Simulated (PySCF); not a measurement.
**Radial density of Mt⁹¹⁺ (meitnerium, charge +91)**

UHF, [Ar], closed-shell 1S. All numbers are calculated (PySCF 2.14, the spin-free X2C one-electron Hamiltonian (Gaussian nucleus), in an even-tempered Gaussian basis (16 s from 38 bohr⁻², ratio 2.5; 13 p from 49 bohr⁻², ratio 2.5; 4 d from 190 bohr⁻², ratio 2.7; 4 f from 290 bohr⁻², ratio 2.7)).

```json
{"r (bohr)": "0.0138", "4πr²ρ (e/bohr)": "141.0"}
{"r (bohr)": "0.0232", "4πr²ρ (e/bohr)": "191.9"}
{"r (bohr)": "0.0390", "4πr²ρ (e/bohr)": "182.5"}
{"r (bohr)": "0.0657", "4πr²ρ (e/bohr)": "80.00"}
{"r (bohr)": "0.110", "4πr²ρ (e/bohr)": "89.72"}
{"r (bohr)": "0.186", "4πr²ρ (e/bohr)": "14.31"}
{"r (bohr)": "0.313", "4πr²ρ (e/bohr)": "0.1021"}
```

Densities and radii are taken from the X2C orbitals without a picture-change correction, which distorts them close to the nucleus.

Spin-orbit coupling, which splits the p, d and f shells strongly at this Z, is absent.
